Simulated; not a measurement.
Consider the cleavage of the Si–Ge bond: `[CH3][GeH2][SiH2]N` + `OBF` → `N[SiH2]OBF` + `[CH3][GeH3]`.

Program: an electronic-structure code. Geometries: PBE0-D4/def2-TZVP. ΔE: electronic, gas phase. CBS: MP2 limit from def2 TZ/QZ plus the TZ coupled-cluster correction, frozen cores. This one scheme is used for every species. Functionals use def2-TZVPP. B3LYP here is the variant with VWN-RPA as its local correlation; programs differ in this. For Ge outer-core shells are correlated without core-valence functions, which leaves a few kJ/mol of doubt a bond. Scalar relativity is left out up to krypton. One conformer a species, not always the lowest.

`[CH3][GeH2][SiH2]N`:

```xyz
13

C     1.114   -1.494    0.891
Ge   -0.068    0.030    1.265
Si   -1.201    0.749   -0.714
N    -0.177    1.212   -2.027
H     1.840   -1.226    0.121
H     0.531   -2.346    0.539
H     1.655   -1.789    1.790
H     0.789    1.185    1.834
H    -1.070   -0.370    2.371
H    -2.046   -0.375   -1.206
H    -2.073    1.908   -0.377
H     0.415    2.022   -1.931
H     0.291    0.495   -2.557
```

`OBF`:

Z-matrix (Å, degrees):
```
B
O 1 1.344
F 1 1.332 2 120.3
H 1 1.192 2 120.1 3 -180.0
H 2 0.963 1 113.4 3 -0.0
```

`N[SiH2]OBF`:

Cartesian coordinates in Å:
```
N 1.779 0.442 0.933
Si 0.332 -0.365 0.564
O -0.508 0.358 -0.683
B -1.657 0.105 -1.319
F -2.402 -0.945 -0.970
H 2.592 0.357 0.346
H 1.780 1.308 1.446
H -0.537 -0.324 1.762
H 0.668 -1.739 0.128
H -2.047 0.802 -2.208
```

`[CH3][GeH3]`:

```xyz
8

C    -0.267   -0.982   -0.194
Ge    0.236    0.869    0.171
H    -1.143   -1.015   -0.842
H     0.552   -1.506   -0.687
H    -0.502   -1.501    0.737
H     0.564    1.605   -1.140
H     1.476    0.919    1.083
H    -0.916    1.611    0.872
```

Task: Is it downhill or uphill in electronic energy at CCSD(T)/CBS, and by how much? (Estimate.)

Result: The calculation gave: Downhill: ΔE = -100.8 kJ/mol.

Task: What do these levels give: PBE0-D4, B3LYP-D4, B3LYP, MP2/def2-TZVPP, SCS-MP2/def2-TZVPP, HF/def2-QZVPP? (An estimate is asked.)

Result: Computed: PBE0-D4 -86.3, B3LYP-D4 -99.8, B3LYP -103.1, MP2/def2-TZVPP -104.7, SCS-MP2/def2-TZVPP -109.3, HF/def2-QZVPP -131.0 kJ/mol.

Largest T1 diagnostic among the species: 0.013.

In def2-TZVPP, CCSD(T) changes the Hartree–Fock value by +26.8 kJ/mol (the triples alone add +3.4 kJ/mol) and MP2 changes it by +23.7 kJ/mol. From PBE to PBE0 (25 % exact exchange), in def2-TZVPP and without D4, ΔE moves by −8.0 kJ/mol.

Wall-clock times of runs on species here (5 to 13 atoms): PBE0-D4/def2-TZVPP single point (4 runs), 1.6 to 3.8 s each on 2 to 4 threads; B3LYP-D4/def2-TZVPP single point (4 runs), 2.2 to 6.5 s each on 2 to 4 threads; MP2/def2-QZVPP single point (3 runs), 18 to 29 s each on 2 to 4 threads; CCSD(T)/def2-QZVPP single point, 80 s on 2 threads; PBE0-D4/def2-TZVP vibrational analysis (3 runs), 33 s to 3.4 min each on 2 to 4 threads; CCSD(T)/def2-TZVPP single point (4 runs), 9.5 s to 3 min each on 2 to 4 threads. They ran on Arm Neoverse N1 or Intel Xeon Platinum 8259CL (where recorded). Some hosts were shared with other jobs. The program was a development build.
